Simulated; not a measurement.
Results of a calculation; reference values are marked as such.
Isoelectronic series with 20 electrons, each ion in its NIST ground configuration. Code: a radial shooting solver on a logarithmic mesh with Libxc functionals. Model: scalar-relativistic Kohn-Sham, PBE, spin-polarised, spherical densities, finite nucleus; open shells are filled with parallel spins first (spin-orbit coupling, left out, can overturn this in heavy ions); Fermi nuclear charge, rms radius of each element as measured or else 0.836 A^(1/3) + 0.57 fm. Total energies (hartree) and mean radii <r> (bohr) (* marks an orbital that is empty in some or all of the ions):

ion    configuration  E (hartree)     4s*      3p      3s
Ca          [Ar] 4s2   -680.32405   4.020   1.271   1.156
V3+         [Ar] 3d2   -947.17062   2.503  0.9925  0.9366
Fe6+        [Ar] 3d2  -1262.04389   1.812  0.7931  0.7714
Cu9+        [Ar] 3d2  -1624.84956   1.442  0.6613  0.6547
Ge12+       [Ar] 3d2  -2035.97930   1.204  0.5676  0.5683
Br15+       [Ar] 3d2  -2495.94101   1.036  0.4973  0.5018
Sr18+       [Ar] 3d2  -3005.33123  0.9093  0.4424  0.4489
Nb21+       [Ar] 3d2  -3564.82973  0.8105  0.3984  0.4058
Ru24+       [Ar] 3d2  -4175.20057  0.7310  0.3623  0.3700
Ag27+       [Ar] 3d2  -4837.30229  0.6655  0.3321  0.3397
Sn30+       [Ar] 3d2  -5552.07892  0.6104  0.3064  0.3137
I33+        [Ar] 3d2  -6320.58185  0.5635  0.2843  0.2912
Ba36+       [Ar] 3d2   -7143.9711  0.5229  0.2651  0.2714
Pr39+       [Ar] 3d2   -8023.5311  0.4874  0.2481  0.2540
Sm42+       [Ar] 3d2   -8960.6388  0.4562  0.2332  0.2384
Tb45+       [Ar] 3d2   -9956.9300  0.4283  0.2198  0.2243
Er48+       [Ar] 3d2  -11014.0014  0.4034  0.2078  0.2117
Lu51+       [Ar] 3d2  -12133.8343  0.3809  0.1969  0.2001
W54+        [Ar] 3d2  -13318.5991  0.3604  0.1870  0.1896
Ir57+       [Ar] 3d2  -14570.5438  0.3417  0.1780  0.1799
Hg60+       [Ar] 3d2  -15892.2626  0.3246  0.1698  0.1709
Bi63+       [Ar] 3d2  -17286.6822  0.3088  0.1622  0.1626
Rn66+       [Ar] 3d2  -18756.7605  0.2942  0.1551  0.1548
Ac69+       [Ar] 3d2  -20306.8695  0.2805  0.1486  0.1476

Time and hardware: 24 timed runs behind this took 0.09 to 0.12 s of wall time each (median 0.1 s), on one thread (processor not recorded).
